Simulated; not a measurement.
Input:

Input:
```yaml
crystal:
  periodic: [false, false, false]
  atoms:
    - {symbol: Ta, position_ang: [0.26283129, 0.30062442, 0.39477109]}
    - {symbol: O, position_ang: [1.56959606, -0.45069104, -0.47001178]}
    - {symbol: O, position_ang: [-0.70710429, -0.81205620, 1.31158287]}
    - {symbol: Cl, position_ang: [-1.12543135, 1.03553923, -1.22296651]}
basis:
  gaussian:
    orbitals: def2-TZVP
hamiltonian:
  xc: b3lyp
  dispersion: d3bj
relax: {f_tol: 0.002, max_steps: 150}
```

**Question.** Predict the final energy.

**Answer.** -667.92690 Eh (B3LYP-D3(BJ)/def2-TZVP). The basis has 139 functions.
